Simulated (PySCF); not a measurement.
Species: C8H6N (doublet state).
Cartesian coordinates in Å at the GFN2-xTB level; atoms count from 1:
```
atom  x, y, z in Å
C1    -2.9697   -0.2247    0.4811
C2    -1.6899   -0.3310    0.1262
C3    -1.0276   -1.4158   -0.5758
C4     0.2623   -1.1664   -0.7626
C5     0.5258    0.1617   -0.1663
C6     1.8797    0.7985   -0.1780
C7     2.7966    0.0259    0.6266
N8     3.5080   -0.5997    1.2653
C9    -0.6156    0.6461    0.3598
H10   -3.6827   -1.0004    0.2591
H11   -3.3373    0.6427    1.0040
H12    1.0131   -1.7672   -1.2377
H13    2.2740    0.8419   -1.1992
H14    1.8224    1.8132    0.2270
H15   -0.7635    1.5831    0.8638
```

The hyperfine couplings belong to this conformer and change with its torsions.

As a line formula: `C=C1[C]=CC(CC#N)=C1` [radical].

Computed, not measured: UKS B3LYP, pcH-1 on C H N, non-relativistic, mean-field spin-orbit, GIAO (PySCF). One conformer (not necessarily the lowest) at the GFN2-xTB geometry, without solvent, vibrations or thermal averaging. Couplings are sensitive to structure, and on GFN2-xTB geometries they can be far from those on DFT ones. No stability test was run, so a lower SCF solution isn't excluded.

Q: Predict the first-order ENDOR lines of H12, H15, H13/H14 and H11 under fast tumbling at B = 1207.8 mT (Q band).

A: ν± = |νn ± a/2|, one line for each electron-spin manifold; νn = |g_N| × 7.62259 MHz/T × B.

```
 nuclei  isotope     g_N  νn (MHz)  a_iso (MHz)  lower line (MHz)  upper line (MHz)
    H12       1H  5.5857     51.43        38.25             32.30             70.55
    H15       1H  5.5857     51.43        13.67             44.59             58.26
H13/H14       1H  5.5857     51.43         5.52             48.67             54.18
    H11       1H  5.5857     51.43        -3.14             49.86             52.99
```

Q: Which pairs are centred on the nuclear Larmor frequency, and which on half the coupling?

A: Centred on νn, since |a| < 2νn: H12, H15, H13/H14 and H11. No pair has |a| > 2νn.

Q: At what field would the lower line of H12 fall to zero frequency?

A: Where νn = |a|/2, that is B = 19.13 MHz/(5.5857 × 7.62259 MHz/T) = 449 mT, as far as first order holds there.

Class means assume fast exchange of nuclei equivalent by connectivity; if that motion is slow, each nucleus keeps its own coupling.

The Mulliken spin populations are largest on C3 (+1.05), C4 (-0.13) and C5 (+0.09). No atom but C3 exceeds +0.15.

The PySCF run behind this (15 atoms in its input) took 1.8 min of wall time on one thread of AMD EPYC, with a peak memory of 0.98 GiB. The host was shared, so the time is rough.
